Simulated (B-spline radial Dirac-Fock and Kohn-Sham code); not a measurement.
## X-ray scattering factor of S²⁻

System: the S²⁻ ion, configuration [Ne] 3s2 3p6, inside a Watson sphere of charge +2 and radius 2.208 Å (a model of the Madelung potential; inside it an electron's potential energy is lowered by 13.0 eV).

Model: configuration-average Dirac-Fock orbitals. Program: an atomic code on a B-spline grid. f₀ is the Fourier transform of the spherical electron density, S the Waller-Hartree incoherent function, and s = sin θ/λ. The electron scattering factor follows from the Mott-Bethe formula f_e = 0.023934 Å⁻¹·(Z − f₀)/s².

| s (Å⁻¹) | f₀ | S | f_e (Å) |
| --- | --- | --- | --- |
| 0 | 18.000 | 0.000 | – |
| 0.08 | 15.804 | 2.633 | 0.733 |
| 0.1 | 14.881 | 3.517 | 2.679 |
| 0.12 | 13.962 | 4.318 | 3.387 |
| 0.14 | 13.097 | 5.038 | 3.545 |
| 0.17 | 11.951 | 5.994 | 3.353 |
| 0.2 | 11.004 | 6.828 | 2.990 |
| 0.24 | 10.015 | 7.759 | 2.487 |
| 0.29 | 9.110 | 8.659 | 1.961 |
| 0.35 | 8.337 | 9.464 | 1.497 |
| 0.41 | 7.755 | 10.108 | 1.174 |
| 0.49 | 7.104 | 10.862 | 0.887 |
| 0.59 | 6.340 | 11.734 | 0.664 |
| 0.7 | 5.511 | 12.616 | 0.512 |
| 0.84 | 4.521 | 13.585 | 0.389 |
| 1 | 3.569 | 14.464 | 0.298 |
| 1.2 | 2.699 | 15.252 | 0.221 |
| 1.43 | 2.068 | 15.847 | 0.163 |
| 1.7 | 1.656 | 16.295 | 0.119 |
| 2.03 | 1.393 | 16.664 | 0.085 |
| 2.43 | 1.209 | 16.995 | 0.060 |
| 2.9 | 1.042 | 17.292 | 0.043 |
| 3.46 | 0.861 | 17.547 | 0.030 |

f₀ starts at the number of electrons, 18, and has fallen to half at s ≈ 0.30 Å⁻¹. The sum of ⟨r²⟩ over the electrons is 56.35 bohr². For an ion f_e diverges as s goes to zero, because of the net charge.

Values without a named source are computed, but for edge energies of neutral atoms, which are taken from tables.
